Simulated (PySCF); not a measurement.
**Spinor energies of Hs⁷⁹⁺ (hassium, charge +79)**

Start: [Ar] 3d10 4s1; 4s1/2 filled at m_j = +1/2. Calculated with PySCF 2.14 in an even-tempered Gaussian basis (15 s from 18 bohr⁻², ratio 2.8; 14 p from 24 bohr⁻², ratio 2.8; 8 d from 42 bohr⁻², ratio 2.8; 4 f from 90 bohr⁻², ratio 3): generalised Hartree-Fock with the X2C-1e Hamiltonian and a Gaussian nucleus; one run each with spin-orbit coupling (SO) switched off, then screened by Boettger's factors.

```
spinor shell  electrons  ε, spin-free (eV)  ε, screened SO (eV)  weight of nominal j (screened SO)  rms radius, screened SO (bohr)
       1s1/2          2          -180282.5            -180060.0                              1.000                          0.0116
       2s1/2          2           -40838.7             -40771.0                              1.000                          0.0474
       2p1/2          2           -32950.7             -39752.8                              1.000                          0.0389
       2p3/2          4           -32950.7             -30899.6                              1.000                          0.0507
       3s1/2          2           -14835.3             -14816.6                              1.000                           0.121
       3p1/2          2           -12665.1             -14366.9                              1.000                           0.113
       3p3/2          4           -12665.1             -12130.4                              1.000                           0.134
       3d3/2          4           -11244.7             -11489.6                              1.000                           0.115
       4s1/2          1            -7300.5              -7296.2                              1.000                           0.250
```

Question: Where does 3d5/2 lie, and what is the 3d spin-orbit splitting (screened SO)?

Answer: At -11079.6 eV, 409.98 eV above 3d3/2.

| quantity | spin-free | screened SO |
| --- | --- | --- |
| E (hartree) | -36124.88663 | -36386.52378 |
| M_J | 1/2 | 1/2 |
| ⟨J²⟩ | 0.750 | 0.750 |
| ⟨L²⟩ | 0.000 | 0.384 |
| ⟨S²⟩ | 0.750 | 1.134 |

Each row is a mean over spinors that exchange with the open shell spreads, by up to 13.153 eV (1s1/2).

Breit and QED terms are absent; they matter most for the inner s and p1/2 levels.

Densities and radii are taken from the X2C orbitals without a picture-change correction, which distorts them close to the nucleus.

Without spin-orbit coupling the j labels of p, d and f shells carry no meaning; the spin-free column gives the mean over the occupied spinors of each nl shell.
